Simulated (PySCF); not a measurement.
The numbers are results of PBE-D3(BJ)/def2-TZVP // PBE0-D4/def2-TZVP (PySCF 2.14.0), not measurements. All species are isolated molecules in the gas phase. One relaxed conformer stands for a flexible species; it need not be the lowest. Delta-SCF ions had no search for a lower state. Excitations are Tamm–Dancoff values on a coarser integration grid. The basis has no diffuse functions, so Rydberg states are missing or too high.

Reference species (SMILES): `B/C(N)=C/C=C` (neutral, multiplicity 1).

- S1–T1 gap (TDA): 1.75 eV
- vertical ionisation energy (Delta-SCF): 7.77 eV
- brightest of the four lowest singlets (TDA): 3.40 eV

After one change: the S1–T1 gap (TDA) rises by 0.29 eV; the vertical ionisation energy (Delta-SCF) rises by 0.09 eV; the brightest of the four lowest singlets (TDA) increases by 0.89 eV.

Task: Which change was made? The new species is one of these.
A. `B/C(C=C)=C\N`
B. `B/C=C/C=C\N`
C. `B/C=C\C=C/N`
D. `B/C=C(/N)C=C`

Result: B, `B/C=C/C=C\N`
